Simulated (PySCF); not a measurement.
An EPR property job and its printed output. Input:

```
{"job": {"kind": "epr", "basis": "pcH-1"}, "charge": 0, "multiplicity": 2}
C     -2.370445     0.551480     0.025924
C     -1.490449    -0.634520     0.390734
C     -0.168357    -0.602866    -0.345184
Ge     0.995980     0.993402     0.194628
C      2.855147     0.299100    -0.381288
F      3.880152     1.126919    -0.128770
F      3.115534    -0.853385     0.275839
F      2.904526     0.002441    -1.695262
H     -1.867865     1.480700     0.301547
H     -3.321725     0.504277     0.549866
H     -2.563098     0.571331    -1.044499
H     -2.013501    -1.563850     0.142462
H     -1.309804    -0.638698     1.468837
H     -0.319545    -0.586905    -1.424563
H      0.451730    -1.465309    -0.090198
H      1.214122     0.824827     1.748516
```

Method: UKS B3LYP, def2-TZVP with uncontracted s and p shells and three added tight s functions on Ge, pcH-1 on C F H, non-relativistic, mean-field spin-orbit, GIAO in PySCF. Isolated species at its GFN2-xTB geometry (one conformer only). Scalar relativity, which matters for contact couplings of copper and heavier atoms, is left out. The geometry wasn't refined by DFT: couplings that depend on bond lengths, twists or pyramidal angles can differ widely from those at the functional's own minimum, by a factor of two or more for some ions and for spin on atoms past the first row.

Output of the driver script. The program numbers atoms from 0.

```
UKS, coarse grid
  cycle   1  E = -2533.60075770  |g| = 1.47e+00
  cycle   2  E = -2533.27679991  |g| = 1.42e+00
  cycle   3  E = -2533.75858887  |g| = 4.39e-01
  cycle   4  E = -2533.82159136  |g| = 1.11e-01
  cycle   5  E = -2533.82508885  |g| = 1.98e-02
  cycle   6  E = -2533.82519317  |g| = 6.88e-03
  cycle   7  E = -2533.82520983  |g| = 2.07e-03
  cycle   8  E = -2533.82521077  |g| = 6.39e-04
UKS, final grid
  cycle   1  E = -2533.82518473  |g| = 4.32e-04
  cycle   2  E = -2533.82518471  |g| = 5.47e-04
  cycle   3  E = -2533.82518481  |g| = 7.54e-05
  cycle   4  E = -2533.82518481  |g| = 3.97e-05
  cycle   5  E = -2533.82518481  |g| = 1.40e-05
E = -2533.82518481 Eh   <S^2> = 0.7515 (exact 0.7500)
g shifts (ppm)      1          2          3
  rmc          -168       -168       -168
  gc              4         34         15
  oz_so        -143       5037      21507
  total        -306       4903      21355
hyperfine (MHz)  atom isotope    a_iso     a_fc   dipolar eigenvalues
    0   13C       0.07       0.09     -1.48     -0.50      1.98
    1   13C      -3.84      -3.84     -0.95     -0.62      1.57
    2   13C      32.42      32.17    -11.47    -10.99     22.45
    3  73Ge    -230.75    -233.59    -63.73     31.30     32.43
    4   13C      57.90      57.98     -5.19     -4.89     10.08
    5   19F     -11.25     -10.64     -5.70     -2.06      7.76
    6   19F     106.47     106.82    -57.13    -55.76    112.89
    7   19F      -3.50      -2.77     -9.09     -7.19     16.27
    8    1H       6.32       6.30     -3.87     -2.02      5.89
    9    1H       0.08       0.08     -1.26     -0.76      2.02
   10    1H      -0.19      -0.19     -1.28     -1.01      2.30
   11    1H      25.13      25.13     -1.67     -0.93      2.60
   12    1H       2.59       2.56     -1.78     -1.38      3.17
   13    1H      -6.84      -6.86     -6.35     -1.83      8.18
   14    1H      46.60      46.62     -7.17      1.35      5.83
   15    1H     115.45     115.31     -6.40     -0.26      6.67
```

|g| in the SCF lines is the orbital gradient. In the g block, columns 1 to 3 are the principal axes in rising order; rmc is the relativistic mass correction, gc the gauge correction and oz_so the orbital-Zeeman/spin–orbit term. a_fc is the Fermi-contact part of a_iso, the rest being spin–orbit.

(1) What does the output say about convergence, stability and spin contamination?

(2) What are the principal g values and g_iso?

(3) Which couplings shape the isotropic spectrum at natural abundance (0.05 mT or more)? Keep the log's numbering.

(4) How large is the spin–orbit part of a_iso for atom 6 (19F)?

## Answers

(1) The SCF converged after 13 cycles in all, 8 of them on the coarse grid; no stability test was run. ⟨S²⟩ = 0.7515 against the exact 0.7500, so spin contamination is small.

(2) Adding the total shifts to 2.002319 gives 2.00201, 2.00722, 2.02367; their mean shift is 8650 ppm, so g_iso = 2.01097.

(3) atom 15 (1H, I = 1/2): 115.4 MHz = 4.10 mT in magnitude, a 1:1 doublet; atoms 5, 6, 7 (19F, I = 1/2): mean 30.6 MHz = 1.09 mT in magnitude, a 1:3:3:1 quartet; atoms 13, 14 (1H, I = 1/2): mean 19.9 MHz = 0.71 mT in magnitude, a 1:2:1 triplet; atoms 11, 12 (1H, I = 1/2): mean 13.9 MHz = 0.49 mT in magnitude, a 1:2:1 triplet; atoms 8, 9, 10 (1H, I = 1/2): mean 2.1 MHz = 0.07 mT in magnitude, a 1:3:3:1 quartet. Together 288 lines to first order. Class means assume fast exchange of nuclei equivalent by connectivity; if that motion is slow, each nucleus keeps its own coupling. The three 19F nuclei of mean +30.6 MHz run from -11.2 to 106.5 MHz in the frozen geometry. The three 1H nuclei of mean +2.1 MHz run from -0.2 to 6.3 MHz in the frozen geometry. The 1H value of +19.9 MHz is a mean of couplings from -6.8 to 46.6 MHz in this one geometry, not an average over conformers. The 1H value of +13.9 MHz is a mean of couplings from 2.6 to 25.1 MHz in this one geometry, not an average over conformers.

(4) a_iso − a_fc = 106.47 − (106.82) = -0.35 MHz.

The species is `CC[CH2][GeH][C](F)(F)F` [radical]. The run used 338 basis functions and 11 iterations of the response equations.

Shape of the structure used: `[CH3:1][CH2:2][CH2:3][GeH:4][C:5]([F:6])([F:7])[F:8]`: C1–C2–C3–Ge4 65°, C2–C3–Ge4–C5 159°, C3–Ge4–C5–F6 -179°.
Labels such as C1 count atoms from 1, the log's own numbers from 0.

Run time: the PySCF run behind this (16 atoms in its input) needed 5.2 min on one thread of Arm Neoverse V1, with a peak memory of 1.5 GiB. The host was shared with other jobs, which can slow a run.
